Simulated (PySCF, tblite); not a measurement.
Isomers of C6H9O (doublet state). Computed with GFN2-xTB (tblite): harmonic, unscaled wavenumbers at the GFN2-xTB geometry, gas phase. This tight-binding method is rough: wavenumbers can miss measured ones by several per cent, in bad cases by 10 to 20. One conformer each. Open shells enter through the occupations alone, without spin polarisation, and single modes of such species can be off by tens of per cent.

Electronic energies: B3LYP/pcH-1 single points on the GFN2-xTB geometries (PySCF, gas phase).

| SMILES | electronic energy, lowest = 0 (kJ/mol) |
| --- | --- |
| COC1=C[CH]CC1 | 35.9 |
| C=C[C@@H]1C[C]1OC | 229.1 |
| [CH2][C@@H]1CCCC1=O | 42.0 |
| O=[C]C1CCCC1 | 0.0 |
| C[C@@H]1[CH]CCC1=O | 2.9 |

**Question.** How do GFN2-xTB zero-point energies change the relative energies?

**Answer.** 
| SMILES | ZPE (kJ/mol) | of it from modes above 1550 cm⁻¹ | electronic (kJ/mol) | with ZPE, lowest = 0 (kJ/mol) | lowest mode (cm⁻¹) | rings |
| --- | --- | --- | --- | --- | --- | --- |
| O=[C]C1CCCC1 | 356.0 | 172.5 | 0.0 | 7.4 | 36 | 1 |
| C[C@@H]1[CH]CCC1=O | 345.7 | 171.3 | 2.9 | 0.0 | 44 | 1 |
| COC1=C[CH]CC1 | 348.2 | 161.0 | 35.9 | 35.6 | 90 | 1 |
| [CH2][C@@H]1CCCC1=O | 348.3 | 173.8 | 42.0 | 41.8 | 8 | 1 |
| C=C[C@@H]1C[C]1OC | 341.8 | 173.1 | 229.1 | 222.3 | 49 | 1 |

The zero-point energies span 14.2 kJ/mol, from `C=C[C@@H]1C[C]1OC` to `O=[C]C1CCCC1`. With it `C[C@@H]1[CH]CCC1=O` becomes the lowest.

**Question.** And how do the electronic energies of GFN2-xTB itself compare?

**Answer.** `O=[C]C1CCCC1` 27.3; `C[C@@H]1[CH]CCC1=O` 20.3; `COC1=C[CH]CC1` 0.0; `[CH2][C@@H]1CCCC1=O` 31.8; `C=C[C@@H]1C[C]1OC` 213.6 kJ/mol, lowest = 0. Against the energies above, taken from the same isomer `O=[C]C1CCCC1`, the largest difference is 63.2 kJ/mol.

**Question.** What do entropy and thermal enthalpy add at 298.15 K and 1 bar (rigid rotor, harmonic oscillator, one conformer each)?

**Answer.** 
```json
{"SMILES": "O=[C]C1CCCC1", "point group": "C1", "symmetry number": "1", "S (J/(mol K))": "358.8", "H − H(0) (kJ/mol)": "20.79", "ZPE + H − H(0) − TS (kJ/mol)": "269.8"}
{"SMILES": "C[C@@H]1[CH]CCC1=O", "point group": "C1", "symmetry number": "1", "S (J/(mol K))": "364.6", "H − H(0) (kJ/mol)": "22.38", "ZPE + H − H(0) − TS (kJ/mol)": "259.3"}
{"SMILES": "COC1=C[CH]CC1", "point group": "Cs", "symmetry number": "1", "S (J/(mol K))": "353.9", "H − H(0) (kJ/mol)": "21.63", "ZPE + H − H(0) − TS (kJ/mol)": "264.3"}
{"SMILES": "C=C[C@@H]1C[C]1OC", "point group": "C1", "symmetry number": "1", "S (J/(mol K))": "382.7", "H − H(0) (kJ/mol)": "24.36", "ZPE + H − H(0) − TS (kJ/mol)": "252.1"}
```

S holds R ln(2S + 1) for the spin.

Not tabulated: `[CH2][C@@H]1CCCC1=O` (lowest mode only 8 cm⁻¹).

Wall time of the runs with 16 atoms in the input: PySCF (5 runs), 49 to 55 s each. They ran on one thread of Arm Neoverse V1 or Arm Neoverse V2. Each time covers all that its run computed. The hosts were shared, so the times are rough.
